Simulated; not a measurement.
The numbers below are computed, except where a source is named.
Md+, configuration [Rn] 5f13 7s1.

Level of theory: scalar-relativistic Kohn-Sham, PBE, spin-polarised, spherical densities, finite nucleus; open shells are filled with parallel spins first (spin-orbit coupling, left out, can overturn this in heavy ions); Fermi nuclear charge, rms radius 5.89 fm (estimated from 0.836 A^(1/3) + 0.57 fm) (a radial shooting solver on a logarithmic mesh with Libxc functionals).

Energy parts (hartree):
part                       energy
total                 -35608.1747
kinetic                43749.6505
electron-nucleus      -91856.4271
Hartree                13059.3660
exchange-correlation    -560.7641

Orbitals (lengths in bohr, moments of r in powers of bohr; r(max) is where P^2 peaks; r(90%) holds 90 % of the orbital's charge):
orbital  occ.  eigenvalue (hartree)      <r>  r(90%)    r(max)
1s up       1             -5373.358  0.01181  0.0221  0.006776
1s down     1             -5373.357  0.01181  0.0221  0.006776
2s up       1             -1042.809  0.04950  0.0777   0.04154
2s down     1             -1042.809  0.04950  0.0777   0.04154
2p up       3             -834.3517  0.04751  0.0779   0.03660
2p down     3             -834.3513  0.04751  0.0779   0.03660
3s up       1             -271.0252   0.1281   0.189    0.1184
3s down     1             -271.0198   0.1281   0.189    0.1184
3p up       3             -214.3579   0.1346   0.202    0.1237
3p down     3             -214.3522   0.1346   0.202    0.1237
3d up       5             -172.0997   0.1231   0.190    0.1016
3d down     5             -172.0951   0.1231   0.190    0.1016
4s up       1             -72.75631   0.2748   0.393    0.2626
4s down     1             -72.75277   0.2748   0.393    0.2627
4p up       3             -54.31862   0.3003   0.433    0.2854
4p down     3             -54.31566   0.3003   0.433    0.2855
4d up       5             -38.21398   0.3102   0.457    0.2879
4d down     5             -38.21063   0.3102   0.457    0.2879
4f up       7             -22.03271   0.2995   0.459    0.2458
4f down     7             -22.02748   0.2995   0.459    0.2458
5s up       1             -16.92927   0.5562   0.783    0.5333
5s down     1             -16.91362   0.5560   0.783    0.5332
5p up       3             -11.00201   0.6322   0.897    0.5983
5p down     3             -10.98223   0.6319   0.897    0.5981
5d up       5              -5.46594   0.7295    1.06    0.6661
5d down     5              -5.44318   0.7293    1.06    0.6658
5f up       7              -0.46365    1.084    1.75    0.8041
5f down     6              -0.44046    1.084    1.75    0.8038
6s up       1              -2.53188    1.229    1.75     1.118
6s down     1              -2.51126    1.230    1.75     1.118
6p up       3              -1.19225    1.583    2.31     1.373
6p down     3              -1.17342    1.581    2.30     1.374
6d up       0              -0.23593    3.046    4.86     2.234
6d down     0              -0.20731    2.966    4.70     2.191
7s up       1              -0.36770    3.438    5.00     2.978
7s down     0              -0.33508    3.401    4.93     2.970
7p up       0              -0.19897    4.868    7.09     4.217

The highest occupied level is 7s up at -10.006 eV. Summed over all electrons, <r^2> = 65.84 bohr^2, which gives a Langevin (diamagnetic) susceptibility term of -52.1 x 10^-6 cm^3/mol. The spin density at the nucleus is 351.1 e/bohr^3 (1s 1.1, 2s -0.5, 3s -5.5, 4s 5.3, 5s -17.2, 6s 10.8, 7s 357.1). Spin moment in Bohr magnetons: 2. The electron density at the nucleus is 1.496e+07 e/bohr^3 (large components only). The density falls to 0.001 e/bohr^3 at r = 4.31 bohr. For comparison, the ionisation energy in NIST's Atomic Spectra Database is 12.4 eV (semi-empirical). In exact Kohn-Sham theory the highest level is minus the ionisation energy, but local and semilocal functionals leave it too shallow, through self-interaction and a potential that decays too fast; potentials with the right tail come closer.

Timing: the calculation behind this took 0.46 s of wall time on one thread (processor not recorded).
